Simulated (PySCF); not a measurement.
Isomers of C5H8N2O, mass 112.064 u with the commonest isotopes. The calculation used PBE0/def2-SVPD in PySCF (dipole) on a GFN2-xTB geometry, gas phase. One conformer each, none proved a minimum here; rigid rotors.

Question: Order these by radius of gyration √(Σ m r²/M), smallest first.
A. `[CH3:1][O:2][c:3]1[cH:4][cH:5][n:6]([CH3:7])[n:8]1` with C1–O2–C3–C4 180°
B. `[CH3:1][O:2][c:3]1[cH:4][n:5][cH:6][n:7]1[CH3:8]` with C1–O2–C3–C4 -1°
C. `[CH3:1][CH2:2][c:3]1[n:4][n:5][c:6]([CH3:7])[o:8]1` with C1–C2–C3–N4 -104°

Answer: B (1.883 Å), A (1.961 Å), C (1.990 Å).

Question: Order these by dipole moment, largest first.
A. `[CH3:1][O:2][c:3]1[cH:4][cH:5][n:6]([CH3:7])[n:8]1` with C1–O2–C3–C4 180°
B. `[CH3:1][O:2][c:3]1[cH:4][n:5][cH:6][n:7]1[CH3:8]` with C1–O2–C3–C4 -1°
C. `[CH3:1][CH2:2][O:3][c:4]1[n:5][cH:6][cH:7][nH:8]1` with C1–C2–O3–C4 -74°, C2–O3–C4–N5 0°

Answer: B (3.49 D), A (2.21 D), C (2.03 D).

Question: Order these by rotational constant A, smallest first.
A. `[CH3:1][O:2][c:3]1[cH:4][n:5][cH:6][n:7]1[CH3:8]` with C1–O2–C3–C4 -1°
B. `[CH3:1][CH2:2][O:3][c:4]1[n:5][cH:6][cH:7][nH:8]1` with C1–C2–O3–C4 -74°, C2–O3–C4–N5 0°
C. `[CH3:1][CH2:2][c:3]1[n:4][n:5][c:6]([CH3:7])[o:8]1` with C1–C2–C3–N4 -104°
D. `[CH3:1][CH2:2][CH2:3][c:4]1[n:5][cH:6][n:7][o:8]1` with C1–C2–C3–C4 64°, C2–C3–C4–N5 -115°
E. `[CH3:1][O:2][c:3]1[cH:4][cH:5][n:6]([CH3:7])[n:8]1` with C1–O2–C3–C4 180°

Answer: A (3425 MHz), D (4618 MHz), E (4733 MHz), C (5132 MHz), B (5342 MHz).

| SMILES | point group | Ia (u·Å²) | Ib (u·Å²) | Ic (u·Å²) | κ | μa (D) | μb (D) | μc (D) |
| --- | --- | --- | --- | --- | --- | --- | --- | --- |
| COc1ccn(C)n1 | – | 106.77 | 327.34 | 427.76 | -0.80 | 2.15 | 0.50 | 0.00 |
| CCOc1ncc[nH]1 | C1 | 94.61 | 347.09 | 407.78 | -0.89 | 0.35 | 1.93 | 0.54 |
| CCCc1ncno1 | C1 | 109.45 | 361.50 | 374.47 | -0.97 | 1.97 | 0.29 | 0.77 |
| COc1cncn1C | – | 147.57 | 253.04 | 394.23 | -0.33 | 1.75 | 3.02 | 0.00 |
| CCc1nnc(C)o1 | C1 | 98.48 | 364.56 | 424.42 | -0.90 | 0.67 | 3.46 | 0.68 |

Cost: 5 timed runs behind this (TDDFT PBE0/def2-SVPD; inputs of 16 atoms) took 39 s to 1.7 min of wall time each (median 54 s), on one thread of Arm Neoverse V1 or Intel Xeon at 2.7 GHz (where recorded). Some hosts were shared with other jobs, which can slow a run.
